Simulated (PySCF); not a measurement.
The gradient vanishes at this geometry of ClHSi, reached from a start meant as SiHCl.

```xyz
3

Si    -1.6338     0.4300    -0.5069
H      1.4213    -0.3621    -0.0905
Cl     0.2185    -0.0660     0.5835
```
Charge 0, spin multiplicity 1.

Question: A frequency calculation with PBE0-D3(BJ)/def2-SVP, restricted, density fitting (PySCF) follows. What does it show?

Answer: Minimum. Vibrational wavenumbers (cm⁻¹): 242, 699, 1674. Grid noise in these wavenumbers is a few cm⁻¹. Another start of this set ends 85.8 kcal/mol lower at this level (the intended structure, SMILES [SiH]Cl; Cs). The restricted singlet is unstable at its end point: a broken-symmetry unrestricted one lies 9.56 kcal/mol lower (<S²> = 0.89), a sign of diradical character.
